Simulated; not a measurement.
A set of 12 reactions (group exchange), with CCSD(T)/CBS values in kJ/mol:

```
                                                       reaction     ΔE
          `CN[SiH](N)S` + `C=C(O)F` → `N[SiH](O)S` + `C=C(F)NC`  -62.9
                  `FCC[SiH2]Cl` + `C#C` → `C#CCCF` + `[SiH3]Cl`   25.7
  `CB(F)[SiH2][AlH2]` + `C=CBr` → `CB[SiH2][AlH2]` + `C=C(F)Br`  226.0
     `C[SiH](Cl)[SnH3]` + `C=CC` → `C[SiH2][SnH3]` + `C=C(C)Cl`  145.8
      `[CH3][AlH][CH2]CCl` + SiH₄ → `[SiH3][AlH][CH2]CCl` + CH₄   -9.8
  `O=[CH][SnH2][OH]` + `[SnH4]` → `O=[CH][SnH3]` + `[OH][SnH3]`    5.7
                          `OBSCO` + `C=CF` → `C=C(F)BO` + `OCS`   54.8
        `O[SiH2][S][GeH3]` + `C=C` → `C=C[SiH2][S][GeH3]` + H₂O   86.3
`[F][GeH2][SiH2][SiH3]` + BH₃ → `[BH2][GeH2][SiH2][SiH3]` + H–F   41.0
                 `BNCC=C` + `F[SiH2]F` → `B[SiH](F)F` + `C=CCN`  195.8
            `C=CCC(C)C` + `F/C=C/Br` → `C/C(F)=C/Br` + `C=CCCC`  -25.5
          `B[SiH2]CCl` + `CC[SiH3]` → `B[SiH2][SiH3]` + `CCCCl`   -0.4
```

Gas-phase electronic energies from the program, PBE0-D4/def2-TZVP geometries. CBS: MP2 limit from def2 TZ/QZ plus the TZ coupled-cluster correction, frozen cores. This one scheme is used for every species. Double bonds are as drawn, so ΔE can hold a change between cis and trans. Functionals use def2-TZVPP. B3LYP here is the variant with VWN-RPA as its local correlation; programs differ in this. def2 core potentials past Kr. For Br, Ge, Sn outer-core shells are correlated without core-valence functions, which leaves a few kJ/mol of doubt a bond. Scalar relativity is left out up to krypton. One conformer a species, not always the lowest. Close contacts that the SMILES don't draw, and that count in the energies: Cl···B 2.22 Å in `B[SiH2]CCl`.

(1) Give the mean, mean absolute and largest difference (level minus CCSD(T)/CBS, kJ/mol) for: PBE0-D4, B3LYP-D4, B2PLYP, PBE, r2SCAN, PBE0, B3LYP, HF/def2-TZVPP, MP2/def2-TZVPP, SCS-MP2/def2-TZVPP, CCSD(T)/def2-TZVPP, HF/def2-QZVPP, MP2/def2-QZVPP, CCSD/CBS(def2). (Estimate.)

The largest T1 diagnostic in the set is 0.016, for `O=[CH][SnH3]` (customary mark 0.02).

CCSD(T)/CBS is a level of theory with its own doubt, and the functionals carry their triple-zeta basis error, so these figures describe this set and don't rank the functionals.

Answers

(1) The calculation gave: 
```json
{"level": "PBE0-D4", "mean": "-3.3", "mean absolute": "4.7", "largest": "-12.0"}
{"level": "B3LYP-D4", "mean": "-0.1", "mean absolute": "4.0", "largest": "15.6"}
{"level": "B2PLYP", "mean": "1.3", "mean absolute": "5.2", "largest": "18.9"}
{"level": "PBE", "mean": "-4.5", "mean absolute": "6.0", "largest": "-17.9"}
{"level": "r2SCAN", "mean": "-0.8", "mean absolute": "5.0", "largest": "-11.9"}
{"level": "PBE0", "mean": "-3.5", "mean absolute": "5.0", "largest": "-11.6"}
{"level": "B3LYP", "mean": "-0.4", "mean absolute": "7.4", "largest": "22.4"}
{"level": "HF/def2-TZVPP", "mean": "1.6", "mean absolute": "14.2", "largest": "45.1"}
{"level": "MP2/def2-TZVPP", "mean": "2.9", "mean absolute": "4.0", "largest": "10.5"}
{"level": "SCS-MP2/def2-TZVPP", "mean": "2.5", "mean absolute": "4.2", "largest": "17.3"}
{"level": "CCSD(T)/def2-TZVPP", "mean": "0.2", "mean absolute": "1.8", "largest": "5.0"}
{"level": "HF/def2-QZVPP", "mean": "1.9", "mean absolute": "14.7", "largest": "47.8"}
{"level": "MP2/def2-QZVPP", "mean": "2.8", "mean absolute": "3.7", "largest": "9.7"}
{"level": "CCSD/CBS(def2)", "mean": "-0.1", "mean absolute": "2.3", "largest": "-5.1"}
```

Wall times of runs on species here (2 to 18 atoms): PBE0-D4/def2-TZVPP single point (48 runs), 0.15 to 15 s each on 2 to 4 threads, plus one NVIDIA H100 GPU for 2 of the runs; B3LYP-D4/def2-TZVPP single point (48 runs), 0.25 to 16 s each on 2 to 4 threads, plus one NVIDIA H100 GPU for 2 of the runs; CCSD(T)/def2-QZVPP single point (12 runs), 0.75 s to 1.9 min each on 2 to 4 threads, plus one NVIDIA H100 GPU for 3 of the runs; PBE0-D4/def2-TZVP relaxation (48 runs), 0.76 s to 2.5 min each on 2 to 4 threads, plus one NVIDIA H100 GPU for 3 of the runs; CCSD(T)/def2-TZVPP single point (48 runs), 0.25 s to 11 min each on 2 to 4 threads, plus one NVIDIA H100 GPU for 4 of the runs; PBE0-D4/def2-TZVP vibrational analysis (35 runs), 0.8 s to 4.4 min each on 2 to 4 threads, plus one NVIDIA H100 GPU for one of the runs. They ran on various AMD EPYC, Arm Neoverse and Intel Xeon processors (where recorded). Some hosts and some GPUs were shared, so the times are rough. The program was a development build.
